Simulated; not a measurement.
Series GeH2MeX: r2SCAN-D4/def2-TZVP single points on relaxed structures, gas phase. Core potentials for I, no spin–orbit coupling. Binding counts from free atoms in the multiplicity of their measured ground term, without zero-point energy. A dash marks a value that wasn't run or was left out as unsound. The structures are stationary points that may keep the symmetry of their start. Remarks come from the PBE and PBE0 runs and from stability tests at other levels; not every state was tested. HOMO above LUMO (over both spins in singlets and doublets, within one spin in higher multiplets; at PBE or PBE0), or a gap under 0.15 eV within one spin, warns that the state may not be the lowest or that an electron is smeared out.

```json
{"species": "GeH2MeCl (CH5ClGe)", "atoms": "8", "state": "singlet", "geometry": "B3LYP-D4/def2-TZVP", "HOMO (eV)": "-7.47", "LUMO (eV)": "-0.58", "gap (eV)": "6.89", "vertical IE (eV)": "10.52", "vertical triplet (eV)": "6.45", "binding per atom (eV)": "3.31", "point group (within 0.1 Å)": "–", "remarks": "gap within one spin near zero at PBE or PBE0 (+1 doublet), gap within one spin near zero at PBE or PBE0 (triplet), HOMO above LUMO (triplet)"}
{"species": "GeH2MeBr (CH5BrGe)", "atoms": "8", "state": "singlet", "geometry": "PBE0-D4/def2-SVP", "HOMO (eV)": "-7.12", "LUMO (eV)": "-0.87", "gap (eV)": "6.24", "vertical IE (eV)": "10.15", "vertical triplet (eV)": "5.92", "binding per atom (eV)": "3.25", "point group (within 0.1 Å)": "–", "remarks": "gap within one spin near zero at PBE or PBE0 (+1 doublet), gap within one spin near zero at PBE or PBE0 (triplet), HOMO above LUMO (triplet)"}
{"species": "GeH2MeI (CH5GeI)", "atoms": "8", "state": "singlet", "geometry": "PBE0-D4/def2-SVP", "HOMO (eV)": "-6.57", "LUMO (eV)": "-1.36", "gap (eV)": "5.21", "vertical IE (eV)": "9.47", "vertical triplet (eV)": "4.90", "binding per atom (eV)": "3.18", "point group (within 0.1 Å)": "Cs", "remarks": "gap within one spin near zero at PBE or PBE0 (+1 doublet), gap within one spin near zero at PBE or PBE0 (triplet)"}
{"species": "GeH2MeF (CH5FGe)", "atoms": "8", "state": "singlet", "geometry": "r2SCAN-D4/def2-TZVP", "HOMO (eV)": "-8.00", "LUMO (eV)": "-0.12", "gap (eV)": "7.88", "vertical IE (eV)": "11.16", "vertical triplet (eV)": "–", "binding per atom (eV)": "3.47", "point group (within 0.1 Å)": "–", "remarks": "gap within one spin near zero at PBE or PBE0 (+1 doublet), HOMO above LUMO (+1 doublet), gap within one spin near zero at PBE or PBE0 (triplet), HOMO above LUMO (triplet)"}
{"species": "GeH2Me(vinyl) (C3H8Ge)", "atoms": "12", "state": "singlet", "geometry": "r2SCAN-D4/def2-SVP", "HOMO (eV)": "-6.82", "LUMO (eV)": "-1.06", "gap (eV)": "5.76", "vertical IE (eV)": "9.56", "vertical triplet (eV)": "3.99", "binding per atom (eV)": "3.77", "point group (within 0.1 Å)": "–", "remarks": "–"}
{"species": "GeH2Me(OMe) (C2H8GeO)", "atoms": "12", "state": "singlet", "geometry": "PBE-D4/def2-SVP", "HOMO (eV)": "-6.34", "LUMO (eV)": "0.14", "gap (eV)": "6.48", "vertical IE (eV)": "9.54", "vertical triplet (eV)": "6.13", "binding per atom (eV)": "3.62", "point group (within 0.1 Å)": "Cs", "remarks": "–"}
{"species": "GeH2Me(NHMe) (C2H9GeN)", "atoms": "13", "state": "singlet", "geometry": "PBE0-D4/def2-SVP", "HOMO (eV)": "-5.34", "LUMO (eV)": "0.58", "gap (eV)": "5.92", "vertical IE (eV)": "8.39", "vertical triplet (eV)": "5.28", "binding per atom (eV)": "3.54", "point group (within 0.1 Å)": "–", "remarks": "–"}
{"species": "GeH2Me(OiPr) (C4H12GeO)", "atoms": "18", "state": "singlet", "geometry": "PBE0-D4/def2-SVP", "HOMO (eV)": "-6.29", "LUMO (eV)": "0.29", "gap (eV)": "6.58", "vertical IE (eV)": "–", "vertical triplet (eV)": "6.29", "binding per atom (eV)": "3.85", "point group (within 0.1 Å)": "–", "remarks": "–"}
{"species": "GeH2MePh (C7H10Ge)", "atoms": "18", "state": "singlet", "geometry": "PBE0-D4/def2-SVP", "HOMO (eV)": "-6.43", "LUMO (eV)": "-1.22", "gap (eV)": "5.21", "vertical IE (eV)": "–", "vertical triplet (eV)": "4.06", "binding per atom (eV)": "4.48", "point group (within 0.1 Å)": "–", "remarks": "–"}
{"species": "GeH2Me(NMeEt) (C4H13GeN)", "atoms": "19", "state": "singlet", "geometry": "B3LYP-D4/def2-SVP", "HOMO (eV)": "-4.90", "LUMO (eV)": "0.68", "gap (eV)": "5.58", "vertical IE (eV)": "–", "vertical triplet (eV)": "5.26", "binding per atom (eV)": "3.76", "point group (within 0.1 Å)": "–", "remarks": "–"}
```

The gap (eV) runs from 5.21 (GeH2MeI) to 7.88 (GeH2MeF). The vertical IE (eV) runs from 8.39 (GeH2Me(NHMe)) to 11.16 (GeH2MeF). The vertical triplet (eV) runs from 3.99 (GeH2Me(vinyl)) to 6.45 (GeH2MeCl).

Timing: 47 of the runs behind this (inputs of 8 to 19 atoms) took 1.8 to 45 s of wall time each (median 9.5 s), on 2 to 4 threads of various AMD EPYC, Arm Neoverse and Intel Xeon processors, plus one NVIDIA H100 GPU for 4 of the runs. Among them: PBE0-D4/def2-TZVP single point (10 runs, 8 to 19 atoms), 1.8 to 11 s each on 2 to 4 threads, plus one NVIDIA H100 GPU for one of the runs; PBE-D4/def2-SVP relaxation (12 atoms), 6 s on 4 threads; r2SCAN-D4/def2-TZVP relaxation (8 atoms), 9.5 s on 4 threads; PBE0-D4/def2-SVP relaxation (5 runs, 8 to 18 atoms), 6.5 to 42 s each on 2 to 4 threads, plus one NVIDIA H100 GPU for one of the runs; B3LYP-D4/def2-TZVP relaxation (8 atoms), 21 s on 4 threads; r2SCAN-D4/def2-SVP relaxation (12 atoms), 29 s on 4 threads. Launch command of the longest: `dft run in.yaml --threads 4 --pin off --events-out ev --progress --plain --max-ram 3916MiB`. This isn't a like-for-like benchmark. The hosts and some GPUs were shared, and the program was a development build.
